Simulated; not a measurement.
Geometry optimisation, DFT PBEsol, scalar-relativistic, plane waves, PAW.

Input:

```yaml
crystal:
  lattice:
    - [10.04, 0.0, 0.0]
    - [-5.02, 8.694895, 0.0]
    - [0.0, 0.0, 11.0]
  atoms:
    - { symbol: B, position: [0.0, 0.0, 0.09090909] }
    - { symbol: "N", position: [0.16666667, 0.08333333, 0.09090909] }
    - { symbol: B, position: [0.0, 0.25, 0.09090909] }
    - { symbol: "N", position: [0.16666667, 0.33333334, 0.09090909] }
    - { symbol: B, position: [0.0, 0.5, 0.09090909] }
    - { symbol: "N", position: [0.16666667, 0.58333334, 0.09090909] }
    - { symbol: B, position: [0.0, 0.75, 0.09090909] }
    - { symbol: "N", position: [0.16666667, 0.83333334, 0.09090909] }
    - { symbol: B, position: [0.25, 0.0, 0.09090909] }
    - { symbol: "N", position: [0.41666667, 0.08333333, 0.09090909] }
    - { symbol: B, position: [0.25, 0.25, 0.09090909] }
    - { symbol: "N", position: [0.41666667, 0.33333334, 0.09090909] }
    - { symbol: B, position: [0.25, 0.5, 0.09090909] }
    - { symbol: "N", position: [0.41666667, 0.58333334, 0.09090909] }
    - { symbol: B, position: [0.25, 0.75, 0.09090909] }
    - { symbol: "N", position: [0.41666667, 0.83333334, 0.09090909] }
    - { symbol: B, position: [0.5, 0.0, 0.09090909] }
    - { symbol: "N", position: [0.66666667, 0.08333333, 0.09090909] }
    - { symbol: B, position: [0.5, 0.25, 0.09090909] }
    - { symbol: "N", position: [0.66666667, 0.33333334, 0.09090909] }
    - { symbol: B, position: [0.5, 0.5, 0.09090909] }
    - { symbol: "N", position: [0.66666667, 0.58333334, 0.09090909] }
    - { symbol: B, position: [0.5, 0.75, 0.09090909] }
    - { symbol: "N", position: [0.66666667, 0.83333334, 0.09090909] }
    - { symbol: B, position: [0.75, 0.0, 0.09090909] }
    - { symbol: "N", position: [0.91666667, 0.08333333, 0.09090909] }
    - { symbol: B, position: [0.75, 0.25, 0.09090909] }
    - { symbol: "N", position: [0.91666667, 0.33333334, 0.09090909] }
    - { symbol: B, position: [0.75, 0.5, 0.09090909] }
    - { symbol: "N", position: [0.91666667, 0.58333334, 0.09090909] }
    - { symbol: B, position: [0.75, 0.75, 0.09090909] }
    - { symbol: "N", position: [0.91666667, 0.83333334, 0.09090909] }
    - { symbol: "N", position: [0.95833333, 0.16666667, 0.21818182], spin: 1.0 }
    - { symbol: H, position: [1.13888889, 0.02777778, 0.17454545] }
    - { symbol: H, position: [0.95341732, 0.24377612, 0.29090909] }
magnetization:
  spin_polarized: true
basis:
  ecutwfc: 420.0
kpoints:
  mp_grid: { grid: [1, 1, 1] }
hamiltonian:
  xc: pbesol
scf:
  occupations: { method: fermi_dirac, width: 0.05 }
  lower_state_search: "off"
relax:
  f_tol: 0.03
  max_steps: 60
  adjacent_minimum: "off"
output:
  write_density: true
  write_potential: true
  elf: true
  volumetric_format: npy
```

Command:

```bash
$ dft run input.yaml --threads 2 --pin off --max-ram 5120MiB --backend cpu --events-out ev --progress --plain --runs-dir out
```

Q: Where does it end, and by what steps?

A: It converged. The force dipped under the threshold on the way, but the program's further checks kept it going. Limits of this set-up: coarse k mesh, slab without dipole correction, a typed lattice constant that wasn't relaxed here. After 28 steps the energy has fallen by 7.558 eV; H34 moved furthest, 2.47 Å. Parted: N2–H34 (1.04 → 3.02 Å), N26–N33 (1.58 → 2.27 Å). Joined: N33–H34 (2.83 → 1.03 Å).

| step | energy less start (eV) | largest force component (eV/Å) | accepted |
| --- | --- | --- | --- |
| 0 | 0.0000 | 4.998 | yes |
| 1 | -2.2638 | 4.258 | yes |
| 2 | -4.1355 | 2.719 | yes |
| 3 | -4.9367 | 1.024 | yes |
| 4 | -5.2537 | 0.759 | yes |
| 5 | -5.3873 | 0.204 | yes |
| 6 | -5.3994 | 0.327 | yes |
| 7 | -5.4207 | 0.131 | yes |
| 8 | -5.4318 | 0.141 | yes |
| 9 | -5.4391 | 0.101 | yes |
| 10 | -5.4428 | 0.166 | yes |
| 11 | -5.4395 | 0.508 | no |
| 12 | -5.4450 | 0.016 | yes |
| 13 | -5.4468 | 0.088 | yes |
| 14 | -5.4492 | 0.059 | yes |
| 15 | -5.4545 | 0.166 | yes |
| 16 | -5.4684 | 0.243 | yes |
| 17 | -5.6226 | 0.968 | yes |
| 18 | -6.1681 | 1.784 | yes |
| 19 | -6.5558 | 4.105 | yes |
| 20 | -6.9684 | 3.045 | yes |
| 21 | -7.2214 | 1.111 | yes |
| 22 | -7.3502 | 1.072 | yes |
| 23 | -7.4543 | 0.593 | yes |
| 24 | -7.5188 | 0.466 | yes |
| 25 | -7.5515 | 0.271 | yes |
| 26 | -7.5560 | 0.161 | yes |
| 27 | -7.5569 | 0.045 | yes |
| 28 | -7.5575 | 0.022 | yes |

```xyz
35
Lattice="10.0400 0.0000 0.0000 -5.0200 8.6949 0.0000 0.0000 0.0000 11.0000" Properties=species:S:1:pos:R:3
B 0.072 -0.041 0.954
N 1.314 0.695 0.970
B -1.196 2.164 1.391
N 0.078 2.881 1.035
B -2.455 4.311 0.953
N -1.196 5.043 0.967
B -3.701 6.487 0.874
N -2.450 7.217 0.910
B 2.571 -0.029 0.923
N 3.824 0.696 0.907
B 1.308 2.160 0.949
N 2.572 2.871 0.859
B 0.063 4.311 0.953
N 1.315 5.045 0.865
B -1.196 6.487 0.925
N 0.059 7.217 0.910
B 5.078 -0.029 0.924
N 6.334 0.695 0.970
B 3.824 2.148 0.867
N 5.077 2.871 0.858
B 2.568 4.320 0.851
N 3.824 5.046 0.843
B 1.310 6.487 0.874
N 2.566 7.213 0.871
B 7.577 -0.041 0.954
N 8.844 0.672 1.030
B 6.341 2.160 0.948
N 7.571 2.881 1.034
B 5.080 4.320 0.850
N 6.333 5.045 0.864
B 3.824 6.489 0.858
N 5.082 7.213 0.871
N 8.844 1.864 2.967
H 9.685 1.436 3.370
H 8.004 1.436 3.370
```

Whether the end is a true minimum wasn't checked by a vibrational analysis.

Run time: 3.4 min on 2 threads of Intel(R) Xeon(R) Platinum 8488C (Sapphire Rapids) (shared host), peak memory 1.1 GiB.
